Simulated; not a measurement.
A nudged elastic band was laid between two geometries of CH5AlBrCl (9 atoms, charge 0, multiplicity 1).

Theory: RKS PBE0-D4/def2-SVP.

| Quantity | Value |
| --- | --- |
| movable images | 7 |
| climbing image | yes |
| spring | 5.0 eV/Å² |
| optimiser | quadratic models (default) |
| start path | through a guess of the saddle point |
| force threshold | 0.03 eV/Å |
| iteration limit | 60 |
| end points | relaxed |

First end point:

```xyz
9
Properties=species:S:1:pos:R:3
Al 0.028 0.018 0.063
Cl 0.133 -0.484 2.166
C 1.706 -0.026 -0.918
H 1.949 -1.066 -1.197
H 1.661 0.559 -1.851
H 2.545 0.353 -0.313
H -1.426 -0.061 -0.557
Br -0.013 2.735 0.836
H 0.044 1.998 2.071
```

Last end point:

```xyz
9
Properties=species:S:1:pos:R:3
Al -0.019 0.575 -0.217
Cl 0.233 -0.142 2.308
C 1.702 0.016 -0.930
H 1.804 -1.081 -0.943
H 1.813 0.365 -1.970
H 2.542 0.434 -0.354
H -1.425 -0.080 -0.528
Br -0.148 2.781 0.530
H 0.124 1.159 2.404
```

(1) What changes between the two ends?

(2) Give the energies along the band, and the barrier.

(3) What is the geometry of the highest image?

(4) What are the harmonic wavenumbers there?

Results:

(1) Bonds broken: Br8–H9. Bonds formed: Cl2–H9.

(2) The forces met the threshold. The highest image is number 4 of 0 to 8, 0.102 eV above the first end and 0.135 eV above the last; the last end lies 0.033 eV below the first. A vibrational analysis at the climbing image gives one clearly imaginary mode, 340i cm⁻¹: a first-order saddle point. The orbitals stay closed-shell, which can raise the energy where a bond breaks towards radicals; this wasn't checked here.

```tsv
image	path coordinate (Å)	energy (eV)	Br8–H9 (Å)	Cl2–H9 (Å)
0	0.00	0.000	1.44	2.49
1	0.21	0.004	1.45	2.32
2	0.42	0.024	1.47	2.09
3	0.63	0.068	1.53	1.86
4	0.84	0.102	1.66	1.63
5	1.04	0.060	1.86	1.45
6	1.24	0.002	2.07	1.36
7	1.44	-0.026	2.29	1.33
8	1.64	-0.033	2.49	1.31
```

(3) 
```xyz
9
Properties=species:S:1:pos:R:3
Al 0.008 0.301 -0.019
Cl 0.174 -0.166 2.241
C 1.705 0.005 -0.913
H 1.901 -1.072 -1.044
H 1.712 0.465 -1.915
H 2.545 0.431 -0.341
H -1.451 -0.042 -0.514
Br -0.048 2.675 0.857
H 0.079 1.430 1.950
```

(4) 340i, 99, 117, 153, 255, 325, 461, 547, 589, 617, 671, 734, 823, 1119, 1215, 1419, 1420, 1978, 3048, 3148, 3160 cm⁻¹.

Time of the run: 3.4 min on 2 threads of Arm Neoverse V1, with other jobs on the host, peak memory 0.27 GiB.
